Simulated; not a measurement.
Initial-state core-level shifts of neutral protactinium when its valence configuration changes from [Rn] 5f2 6d1 7s2. All-electron calculation, scalar-relativistic Kohn-Sham, SCAN, spin-unpolarised, spherical densities, finite nucleus; meta-GGA in the generalised Kohn-Sham scheme; Fermi nuclear charge, rms radius 5.6995 fm. Program: a radial shooting solver on a logarithmic mesh with Libxc functionals. Shifts are changes of the shell-averaged eigenvalues in eV (positive: less bound); the change of the density at the nucleus, which sets a Mossbauer isomer shift, is in e/bohr^3, on a base of 6.295e+06.

valence,2p,3s,5p,6p,density at nucleus
5f1 6d1 7s2 7p1,-7.064,-7.406,-7.132,-4.625,+139.7
5f2 6d2 7s1,+0.757,+0.739,+0.694,+0.644,-164.6
6d3 7s2,-9.165,-9.952,-9.376,-4.067,+232.2
5f2 6d3,+1.306,+1.270,+1.192,+1.108,-304.1
5f3 7s2,+3.288,+3.543,+3.438,+1.647,-93.0
5f1 6d2 7s2,-4.282,-4.635,-4.412,-1.978,+114.9
5f1 6d0.5 7s2 7p1.5,-8.476,-8.810,-8.498,-5.927,+152.8
5f2.5 6d0.5 7s2,+1.822,+1.963,+1.898,+0.906,-50.7

Timing: 9 timed runs behind this took 0.2 to 0.8 s of wall time each (median 0.23 s), on one thread (processor not recorded).
